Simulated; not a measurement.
`CCCOCF` + `FBS` → `FBSCF` + `CCCO`  (substitution at a C–O bond)

Computed with an electronic-structure code on PBE0-D4/def2-TZVP structures; ΔE is electronic, products minus reactants. CCSD(T)/CBS is the MP2 limit (def2-TZVPP, def2-QZVPP) plus CCSD(T) − MP2 in def2-TZVPP, frozen cores. This one scheme is used for every species. Functionals use def2-TZVPP. B3LYP here is the variant with VWN-RPA as its local correlation; programs differ in this. Each species was taken in one conformer, which may not be the lowest.

Q: Is it downhill or uphill in electronic energy at CCSD(T)/CBS, and by how much? (An estimate is asked.)

A: Computed: Uphill: ΔE = +11.4 kJ/mol.

Q: What do these levels give: PBE0-D4, B3LYP, HF/def2-TZVPP, SCS-MP2/def2-TZVPP, HF/def2-QZVPP, MP2/CBS(def2)? (An estimate is asked.)

A: The calculation gave: PBE0-D4 11.6, B3LYP 14.6, HF/def2-TZVPP 23.5, SCS-MP2/def2-TZVPP 15.1, HF/def2-QZVPP 22.9, MP2/CBS(def2) 7.3 kJ/mol.

Largest T1 diagnostic among the species: 0.014.

In def2-TZVPP, CCSD(T) changes the Hartree–Fock value by −6.3 kJ/mol (the triples alone add −0.9 kJ/mol) and MP2 changes it by −10.4 kJ/mol.

Wall-clock time of a run on species here: CCSD(T)/def2-QZVPP single point, 3.1 min. It ran on 2 threads (processor not recorded). Development build of the program.
